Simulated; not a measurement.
Results of a calculation; reference values are marked as such.
All-electron atom: La III in [Kr] 4d10 5s1 5p6 5d1 6d1 (not the ground configuration).

Level of theory: scalar-relativistic Kohn-Sham, BP86, spin-polarised, spherical densities, finite nucleus; open shells are filled with parallel spins first (spin-orbit coupling, left out, can overturn this in heavy ions); Fermi nuclear charge, rms radius 4.855 fm (a radial shooting solver on a logarithmic mesh with Libxc functionals).

Energy parts (hartree):
total: -8491.8896
kinetic: 8981.6575
electron-nucleus: -20505.8954
Hartree: 3236.1112
exchange-correlation: -203.7629

Orbitals (lengths in bohr, moments of r in powers of bohr; <r^-3> diverges for s and p1/2):
orbital  occ.  eigenvalue (hartree)  <r^-3>
1s up       1             -1425.038       -
1s down     1             -1425.035       -
2s up       1             -227.5419       -
2s down     1             -227.5378       -
2p up       3             -204.0379    7489
2p down     3             -204.0342    7489
3s up       1             -49.31413       -
3s down     1             -49.31017       -
3p up       3             -41.80711    1486
3p down     3             -41.80295    1486
3d up       5             -31.01523   203.9
3d down     5             -31.01072   203.9
4s up       1             -10.60418       -
4s down     1             -10.59507       -
4p up       3              -8.16136   317.5
4p down     3              -8.15189   317.6
4d up       5              -4.62530   35.66
4d down     5              -4.61302   35.74
5s up       1              -2.19246       -
5s down     0              -2.14062       -
5p up       3              -1.55935   50.82
5p down     3              -1.50621   50.86
5d up       1              -0.74900   3.848
5d down     0              -0.70317   3.693
6d up       1              -0.29893  0.6664

The highest occupied level is 6d up at -8.134 eV. The configuration is held as typed, so some empty levels lie below it. Summed over all electrons, <r^2> = 78.26 bohr^2, which gives a Langevin (diamagnetic) susceptibility term of -62 x 10^-6 cm^3/mol. The electron density at the nucleus is 3.648e+05 e/bohr^3 (large components only). The density falls to 0.001 e/bohr^3 at r = 4.20 bohr.

Cost: the calculation behind this needed 0.26 s of wall time on one thread (processor not recorded).
